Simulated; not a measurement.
```xyz
14

B    -0.705    0.516    1.225
C     0.232    0.273    0.034
C    -0.154   -0.404   -1.075
C    -1.394   -1.179   -1.297
N     1.518    0.864   -0.066
C     2.205    1.022    0.981
H    -1.768   -0.024    1.297
H    -0.408    1.294    2.083
H     0.549   -0.386   -1.908
H    -1.935   -0.779   -2.162
H    -2.057   -1.183   -0.436
H    -1.142   -2.213   -1.555
H     1.871    0.719    1.981
H     3.189    1.480    0.899
```

Charge 0, multiplicity 1.

Task: List the PBE/def2-TZVPP orbital energies in eV. (Estimate.)

Result: The calculation gave: Occupied: -380.56, -269.83, -269.75, -269.39, -269.13, -176.78, -23.12, -19.84, -17.54, -14.88, -14.00, -12.32, -11.73, -10.82, -10.48, -9.91, -9.64, -8.86, -8.22, -7.84, -6.58, -5.62. Lowest empty: -3.01, -1.74, 0.54, 0.86, 1.45, 1.65, 2.01, 2.15.
